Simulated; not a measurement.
C5H9O2, charge -1, singlet, geometry from GFN2-xTB (a state made from the parent by changing its charge) (a gas-phase anion, which may not be bound at this level), atoms displaced at random by about 0.03 Å a coordinate; PBE/STO-3G, gradient.

The program was given this input:
Input:
```yaml
crystal:
  periodic: [false, false, false]
  atoms:
    - {symbol: C, position_ang: [0.63537095, 1.20797755, 1.03346644]}
    - {symbol: C, position_ang: [0.39785839, -0.07835203, 0.25626154]}
    - {symbol: C, position_ang: [-0.04165971, -1.17445539, 1.37918042]}
    - {symbol: C, position_ang: [1.63477705, -0.58016988, -0.40123725]}
    - {symbol: C, position_ang: [-0.83679420, 0.12698342, -0.75282681]}
    - {symbol: O, position_ang: [-1.90179374, 0.22986602, -0.20618376]}
    - {symbol: O, position_ang: [-0.46349658, 0.23569103, -1.87910563]}
    - {symbol: H, position_ang: [0.93037700, 2.06368158, 0.27880684]}
    - {symbol: H, position_ang: [1.40227967, 1.13075840, 1.81687909]}
    - {symbol: H, position_ang: [-0.22852911, 1.62139546, 1.51859012]}
    - {symbol: H, position_ang: [0.67469704, -1.18061921, 2.24459894]}
    - {symbol: H, position_ang: [-1.02582217, -0.83493455, 1.72722313]}
    - {symbol: H, position_ang: [-0.15055219, -2.11994336, 0.93208438]}
    - {symbol: H, position_ang: [1.89904632, 0.13391961, -1.14764654]}
    - {symbol: H, position_ang: [1.45515119, -1.56315157, -0.82174059]}
    - {symbol: H, position_ang: [2.54892962, -0.63427082, 0.34703902]}
basis:
  gaussian:
    orbitals: STO-3G
hamiltonian:
  xc: pbe
total_charge: -1
output: {forces: true}
```

The log (banner, timings and long lists left out):

```
Functional definition: PBE
636 factors; integrals over basis functions are off by at most 3.5e-5 eV
mean field evaluation 1: about -9285.5021 eV, gradient 3.6e1 eV
mean field evaluation 2: about -9274.9455 eV, gradient 7.5e1 eV
mean field evaluation 4: about -9288.9980 eV, gradient 7.9e0 eV
mean field evaluation 8: about -9288.9807 eV, gradient 2.7e-1 eV
mean field evaluation 16: about -9288.9810 eV, gradient 4.1e-5 eV
mean field -9288.98099216 eV, -341.3637551644 hartree, gradient 4.1e-5 eV, S^2 0.000000; 0 other end points of the search recorded, 0 dependent functions left out
the calculation of the forces begins
reference -9288.98101531 eV, -341.3637560153 hartree; 28, 28 occupied and 16, 16 virtual orbitals, 636 factors
Total energy: -9288.98101531 eV, -341.3637560153 hartree
Atom 0 at     0.635371     1.207978     1.033466 Å, force     1.640877     2.631075    -2.134575 eV/Å
Atom 1 at     0.397858    -0.078352     0.256262 Å, force    -0.252015    -2.318113     4.861408 eV/Å
Atom 2 at    -0.041660    -1.174455     1.379180 Å, force     0.894746     3.436746     0.211800 eV/Å
Atom 3 at     1.634777    -0.580170    -0.401237 Å, force     2.865201    -0.203887     2.282625 eV/Å
Atom 4 at    -0.836794     0.126983    -0.752827 Å, force     2.675916    -0.624386     3.138471 eV/Å
Atom 5 at    -1.901794     0.229866    -0.206184 Å, force    -8.265094     0.541582     4.277735 eV/Å
Atom 6 at    -0.463497     0.235691    -1.879106 Å, force     2.878470     0.822451   -10.281020 eV/Å
Atom 7 at     0.930377     2.063682     0.278807 Å, force    -0.058276    -1.545602     1.453468 eV/Å
Atom 8 at     1.402280     1.130758     1.816879 Å, force     0.682713     0.031723     0.198186 eV/Å
Atom 9 at    -0.228529     1.621395     1.518590 Å, force    -1.563852    -0.028089     0.568620 eV/Å
Atom 10 at     0.674697    -1.180619     2.244599 Å, force    -0.333963    -0.347964    -0.405680 eV/Å
Atom 11 at    -1.025822    -0.834935     1.727223 Å, force    -0.402887    -0.007381     0.175594 eV/Å
Atom 12 at    -0.150552    -2.119943     0.932084 Å, force    -0.023704    -2.273454    -0.787457 eV/Å
Atom 13 at     1.899046     0.133920    -1.147647 Å, force     0.597371     0.769880    -1.645388 eV/Å
Atom 14 at     1.455151    -1.563152    -0.821741 Å, force     0.136958    -0.717186    -0.550803 eV/Å
Atom 15 at     2.548930    -0.634271     0.347039 Å, force    -1.472461    -0.167394    -1.362984 eV/Å
Dipole moment:     0.666066    -0.123482     0.590504 e Å
```
